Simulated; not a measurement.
Reaction (redistribution): `C[O][Mo](=[NH])(=[NH])[F]` + `[F][W]([F])(=[S])=[S]` → `[NH]=[Mo](=[NH])([F])[F]` + `C[O][W]([F])(=[S])=[S]`

Program: an electronic-structure code. Geometries: PBE0-D4/def2-TZVP. ΔE: electronic, gas phase. CBS: MP2 limit from def2 TZ/QZ plus the TZ coupled-cluster correction, frozen cores. DFT in def2-TZVPP. HSE06 is defined as in plane-wave codes. def2 core potentials past Kr. For Mo, W outer-core shells are correlated without core-valence functions, which leaves a few kJ/mol of doubt a bond. One conformer a species, not always the lowest.

`C[O][Mo](=[NH])(=[NH])[F]`:

Z-matrix (Å, degrees):
```
C
O 1 1.403
H 1 1.093 2 108.7
H 1 1.094 2 111.4 3 120.2
H 1 1.094 2 109.7 3 -118.7
Mo 2 1.860 1 134.7 3 -136.2
N 6 1.725 2 107.6 1 -1.6
N 6 1.720 2 108.6 1 -120.0
F 6 1.867 2 112.6 1 118.6
H 7 1.012 6 150.1 2 -119.4
H 8 1.009 6 159.0 2 115.6
```

`[F][W]([F])(=[S])=[S]`:

Cartesian coordinates in Å:
```
F -0.932 -0.605 1.533
W -0.084 0.026 0.025
F -1.093 1.240 -0.923
S 1.729 0.945 0.597
S 0.379 -1.606 -1.232
```

`[NH]=[Mo](=[NH])([F])[F]`:

```xyz
7

N     1.038    1.027   -0.101
Mo   -0.376    0.172    0.353
N    -0.406   -1.317   -0.494
F    -0.278   -0.193    2.170
F    -1.852    1.169   -0.167
H     1.901    1.136   -0.618
H    -0.027   -1.994   -1.143
```

`C[O][W]([F])(=[S])=[S]`:

```xyz
9

C     1.539   -0.458    0.115
O     0.377    0.034   -0.505
W    -1.387    0.454   -0.263
F    -2.155    1.044   -1.843
S    -1.506    1.953    1.236
S    -2.381   -1.280    0.455
H     1.350   -1.459    0.508
H     1.830    0.210    0.929
H     2.333   -0.498   -0.632
```

Question: Is it downhill or uphill in electronic energy at CCSD(T)/CBS, and by how much? (Best estimate.)

Answer: Computed: Downhill: ΔE = -22.9 kJ/mol.

Question: What do these levels give: BLYP-D4, HSE06-D4, BHLYP, RPA@PBE/def2-TZVPP, CCSD(T)/def2-SVP, SCS-MP2/def2-TZVPP? (Estimate.)

Answer: the program gave: BLYP-D4 -20.3, HSE06-D4 -23.9, BHLYP -24.7, RPA@PBE/def2-TZVPP -21.0, CCSD(T)/def2-SVP -21.9, SCS-MP2/def2-TZVPP -24.9 kJ/mol.

Largest T1 diagnostic among the species: 0.022, so the coupled-cluster value is less sure than usual.

From BLYP to BHLYP (50 % exact exchange), in def2-TZVPP and without D4, ΔE moves by −4.7 kJ/mol. In def2-TZVPP, CCSD(T) changes the Hartree–Fock value by +6.3 kJ/mol (the triples alone add +1.7 kJ/mol) and MP2 changes it by +4.5 kJ/mol. Leaving LDA and LC-ωPBE aside and taking each functional with its dispersion term where it has one, the values, not all of them listed here, spread over 5.5 kJ/mol, from BHLYP-D4 to BLYP-D4.

Wall-clock times of runs on species here (5 to 11 atoms): BLYP-D4/def2-TZVPP single point (4 runs), 1.8 to 3.4 s each; LC-wPBE/def2-TZVPP single point (4 runs), 2.1 to 4.1 s each; BHLYP-D4/def2-TZVPP single point (4 runs), 2.5 to 5.5 s each; CCSD(T)/def2-SVP single point (4 runs), 6.5 to 31 s each; PBE0-D4/def2-TZVP vibrational analysis (4 runs), 68 s to 3.7 min each; CCSD(T)/def2-TZVPP single point (4 runs), 2.1 to 14 min each. They ran on 4 to 8 threads of Arm Neoverse V1. The hosts were shared, and the program was a development build.
